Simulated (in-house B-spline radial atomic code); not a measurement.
Configurations of Rf6+, with energies counted from [Rn] 5f12. Computed with a radial B-spline atomic code at the basis-set limit: Dirac-Hartree-Fock, average of configuration, Fermi nucleus of rms radius 5.95324 fm. Energies include first-order Breit, QED and recoil terms.

Occupations are held fixed; configurations that lie above the ionisation limit could autoionise.

| configuration | E - E(ref) (eV) | highest orbital | its <r> (bohr) |
| --- | --- | --- | --- |
| [Rn] 5f11 9s1 | 79.444 | 9s1/2 | 6.053 |
| [Xe] 4f14 5d10 5f12 6s2 6p5 8d1 | 90.236 | 8d5/2 | 5.655 |
| [Rn] 5f11 8g1 | 92.509 | 8g7/2 | 11.7 |
| [Rn] 5f11 10g1 | 96.401 | 10g7/2 | 19.23 |
| [Xe] 4f14 5d10 5f12 6s2 6p5 8g1 | 103.56 | 8g7/2 | 11.74 |
| [Xe] 4f14 5d10 5f12 6s2 6p5 9g1 | 105.82 | 9g7/2 | 15.3 |
| [Xe] 4f14 5d9 5f12 6s2 6p6 7s1 | 205.34 | 7s1/2 | 2.306 |
| [Xe] 4f14 5d9 5f12 6s2 6p6 6g1 | 250.67 | 6g7/2 | 5.913 |

(1) Order these further configurations by energy, lowest first.
A. [Xe] 4f14 5d9 5f12 6s2 6p6 7p1
B. [Rn] 5f11 7p1
C. [Xe] 4f14 5d10 5f12 6s2 6p5 8s1
D. [Rn] 5f11 8d1
E. [Xe] 4f14 5d10 5f12 6s2 6p5 9d1

(2) How far above the reference does [Xe] 4f14 5d9 5f12 6s2 6p6 9g1 lie?

(3) How far above the reference does [Xe] 4f14 5d10 5f12 6s2 6p5 6d1 lie?

(4) How far above the reference does [Rn] 5f11 9g1 lie?

Answers

(1) B (51.683 eV), C (77.931 eV), D (79.088 eV), E (97.399 eV), A (218.07 eV).

(2) 261.25 eV; its least bound orbital is 9g7/2 with <r> = 15.23 bohr.

(3) 44.499 eV; its least bound orbital is 6d5/2 with <r> = 1.803 bohr.

(4) 94.777 eV; its least bound orbital is 9g7/2 with <r> = 15.25 bohr.

Cost: 18 timed runs behind this took 1.6 to 2.7 s of wall time each (median 2.1 s), on one thread (processor not recorded).
